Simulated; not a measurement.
Program: an electronic-structure code.

Input file:

```yaml
crystal:
  periodic: [false, false, false]
  atoms:
    - { symbol: B, position_ang: [0.081354, 0.11158, 0.18928] }
    - { symbol: F, position_ang: [0.180117, -0.617642, 1.379968] }
    - { symbol: C, position_ang: [1.368667, 0.026796, -0.76482] }
    - { symbol: H, position_ang: [1.464844, -0.987081, -1.174244] }
    - { symbol: H, position_ang: [1.31511, 0.704154, -1.63009] }
    - { symbol: H, position_ang: [2.311775, 0.23811, -0.236045] }
    - { symbol: H, position_ang: [-1.001591, 0.008407, -0.359274] }
    - { symbol: "N", position_ang: [0.033882, 1.713349, 0.780016] }
    - { symbol: H, position_ang: [0.910585, 1.946267, 1.250911] }
    - { symbol: H, position_ang: [-0.123999, 2.395255, 0.037627] }
    - { symbol: H, position_ang: [-0.719144, 1.799205, 1.463772] }
basis:
  gaussian: { orbitals: "6-31G*" }
hamiltonian:
  xc: b3lyp
  dispersion: d4
neb:
  order_check: false
  images: 6
  f_tol: 0.03
  max_iterations: 8
  climbing: false
  final_atoms:
    - { symbol: B, position: [0.10683073, 0.80641864, -0.43157641] }
    - { symbol: F, position: [-0.24138972, -0.48590628, 2.07288447] }
    - { symbol: C, position: [1.42248238, 0.05260821, -0.8340645] }
    - { symbol: H, position: [1.3444908, -1.00084454, -0.53152673] }
    - { symbol: H, position: [1.55090353, 0.04713357, -1.92476773] }
    - { symbol: H, position: [2.33603964, 0.46175894, -0.38463512] }
    - { symbol: H, position: [-0.96085188, 0.52583818, -0.89387946] }
    - { symbol: "N", position: [0.11885216, 1.84778509, 0.53089432] }
    - { symbol: H, position: [0.98263706, 2.25097967, 0.87670655] }
    - { symbol: H, position: [-0.68922169, 2.43141748, 0.70816732] }
    - { symbol: H, position: [-0.14917302, 0.40121104, 1.74889827] }
  initial_path: idpp
```

Run as:

```bash
$ dft run input.yaml --threads 1 --pin off --max-ram 2048MiB --backend cpu --events-out ev --progress --plain --runs-dir out
```

Q: What does the program answer?

A: The program refused the input.

```
Error: 11 input errors — fix all and re-run
  1. invalid value for `neb.final_atoms`: atom 0 takes position alone, and under basis.gaussian position_ang alone
  2. invalid value for `neb.final_atoms`: atom 1 takes position alone, and under basis.gaussian position_ang alone
  3. invalid value for `neb.final_atoms`: atom 2 takes position alone, and under basis.gaussian position_ang alone
  4. invalid value for `neb.final_atoms`: atom 3 takes position alone, and under basis.gaussian position_ang alone
  5. invalid value for `neb.final_atoms`: atom 4 takes position alone, and under basis.gaussian position_ang alone
  6. invalid value for `neb.final_atoms`: atom 5 takes position alone, and under basis.gaussian position_ang alone
  7. invalid value for `neb.final_atoms`: atom 6 takes position alone, and under basis.gaussian position_ang alone
  8. invalid value for `neb.final_atoms`: atom 7 takes position alone, and under basis.gaussian position_ang alone
  9. invalid value for `neb.final_atoms`: atom 8 takes position alone, and under basis.gaussian position_ang alone
 10. invalid value for `neb.final_atoms`: atom 9 takes position alone, and under basis.gaussian position_ang alone
 11. invalid value for `neb.final_atoms`: atom 10 takes position alone, and under basis.gaussian position_ang alone
```

Timing: the B3LYP-D4/6-31G* path search behind this (11 atoms in its input) lasted 0.02 s of wall time on one thread of Arm Neoverse V2. The host was shared, so the time is rough. The program was a development build.
